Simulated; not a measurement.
Values are calculated unless marked as measured or tabulated.
Species: Cf66+. Configuration: [Ar] 3d10 4s2 4p2. Code: a radial shooting solver on a logarithmic mesh with Libxc functionals. Model: scalar-relativistic Kohn-Sham, PBE, spin-polarised, spherical densities, finite nucleus; open shells are filled with parallel spins first (spin-orbit coupling, left out, can overturn this in heavy ions); Fermi nuclear charge, rms radius 5.84 fm (estimated from 0.836 A^(1/3) + 0.57 fm).

Normalised radial functions P(r) = r R(r), r in bohr:

```
   r/bohr * 3p down, o 4p up (the largest magnitude, 2.93, reaches the edge; | marks zero, & curves that meet)
 0.001663                             o*
 0.002114                             |&
 0.002666                             |&
 0.003389                             |o*
 0.004274                             |o*
 0.005434                             | o*
 0.006853                             |  o *
 0.008711                             |   o *
  0.01099                             |    o   *
  0.01397                             |      o   *
  0.01761                             |       o     *
  0.02239                             |        o      *
  0.02824                             |         o      *
   0.0359                             |       o      *
  0.04527                             |    o    *
  0.05755                            o|*
  0.07258                   * o       |
  0.09226        *       o            |
   0.1164  *              o           |
   0.1479   *                     o   |
   0.1865          *                  |        o
   0.2371                   *         |                  o
   0.2991                         *   |                   o
   0.3802                            *|            o
   0.4794                             *     o
   0.6095                             *o
   0.7686                             &
```

3p down: eigenvalue -9323.6 eV, 1 radial node at r = 0.0593 bohr, <r> = 0.137 bohr, 90 % of the charge inside 0.204 bohr. 4p up: eigenvalue -4748.1 eV, 2 radial nodes at r = 0.0550, 0.159 bohr, <r> = 0.274 bohr, 90 % of the charge inside 0.391 bohr.

The calculation behind this needed 0.2 s of wall time on one thread (processor not recorded).
